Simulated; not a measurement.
An input meant for Ga8As8H22, a nanocrystal cut from wurtzite GaAs (hydrogen-capped) (charge 0, singlet).

```yaml
crystal:
  periodic: [false, false, false]
  atoms:
    - {symbol: Ga, position_ang: [0.514353, -4.489842, -1.472237]}
    - {symbol: As, position_ang: [0.520447, -4.208319, 1.060348]}
    - {symbol: As, position_ang: [0.533440, -2.031532, -1.956495]}
    - {symbol: Ga, position_ang: [-1.552661, -0.894483, -1.268628]}
    - {symbol: Ga, position_ang: [0.541854, -2.002000, 2.233383]}
    - {symbol: As, position_ang: [-1.370407, -0.791701, 1.222960]}
    - {symbol: As, position_ang: [-1.493045, 1.481577, -1.953248]}
    - {symbol: Ga, position_ang: [-3.630257, 2.695187, -1.465795]}
    - {symbol: Ga, position_ang: [-1.460178, 1.468176, 2.236575]}
    - {symbol: As, position_ang: [-3.381880, 2.555450, 1.066414]}
    - {symbol: Ga, position_ang: [2.637150, -0.998181, -1.193974]}
    - {symbol: As, position_ang: [2.449373, -0.772721, 1.265089]}
    - {symbol: As, position_ang: [2.387288, 1.379054, -1.945808]}
    - {symbol: Ga, position_ang: [0.455152, 2.784369, -1.190265]}
    - {symbol: Ga, position_ang: [2.732440, 1.574286, 2.137661]}
    - {symbol: As, position_ang: [0.558228, 2.505409, 1.268304]}
    - {symbol: H, position_ang: [-0.894577, -5.097230, -1.834698]}
    - {symbol: H, position_ang: [1.916419, -5.114195, -1.835360]}
    - {symbol: Xx, position_ang: [-0.626556, -5.002345, 1.678759]}
    - {symbol: H, position_ang: [1.655788, -5.021667, 1.674829]}
    - {symbol: H, position_ang: [0.565228, -1.895095, -3.478326]}
    - {symbol: H, position_ang: [-2.860722, -1.648577, -1.727040]}
    - {symbol: H, position_ang: [0.507303, -2.119215, 3.804082]}
    - {symbol: H, position_ang: [-2.611454, -1.508197, 1.750669]}
    - {symbol: H, position_ang: [-1.360073, 1.442888, -3.475227]}
    - {symbol: H, position_ang: [-4.861748, 1.780368, -1.828985]}
    - {symbol: H, position_ang: [-3.468847, 4.222044, -1.826531]}
    - {symbol: H, position_ang: [-1.577882, 1.494814, 3.807394]}
    - {symbol: H, position_ang: [-4.642783, 1.958364, 1.684583]}
    - {symbol: H, position_ang: [-3.517931, 3.944363, 1.683290]}
    - {symbol: H, position_ang: [3.967467, -1.650593, -1.730800]}
    - {symbol: H, position_ang: [3.668753, -1.541530, 1.769657]}
    - {symbol: H, position_ang: [2.390321, 1.382338, -3.471770]}
    - {symbol: H, position_ang: [3.695616, 2.133525, -1.738006]}
    - {symbol: H, position_ang: [0.555892, 4.263355, -1.725069]}
    - {symbol: H, position_ang: [2.666252, 1.534499, 3.712579]}
    - {symbol: H, position_ang: [3.888655, 2.242191, 1.286711]}
    - {symbol: H, position_ang: [0.503580, 3.945147, 1.774977]}
basis:
  gaussian: {orbitals: "6-31G*", fitting: {mean_field: def2-universal-jkfit}}
hamiltonian: {xc: {name: CAM-B3LYP}}
scf: {lower_state_search: off}
```

```sh
$ dft run in.yaml --threads 4 --pin off --events-out ev --progress --plain --max-ram 46080MiB --backend cuda --devices 0, --max-vram 37GiB
```

Predict how the program answers.

The input was rejected before any iteration. An element symbol is wrong.
```
Error: YAML parse error: error: line 22 column 16: `Xx` is not an element symbol (H … Og, case-exact)
20 |     - {symbol: H, position_ang: [-0.894577, -5.097230, -1.834698]}
21 |     - {symbol: H, position_ang: [1.916419, -5.114195, -1.835360]}
22 |     - {symbol: Xx, position_ang: [-0.626556, -5.002345, 1.678759]}
23 |     - {symbol: H, position_ang: [1.655788, -5.021667, 1.674829]}
24 |     - {symbol: H, position_ang: [0.565228, -1.895095, -3.478326]}
```

The run behind this (38 atoms in its input) lasted 0.05 s of wall time on one NVIDIA H100 GPU, with 4 threads of AMD EPYC 7R13. The host and GPU were shared, so the time is rough. The program was a development build.
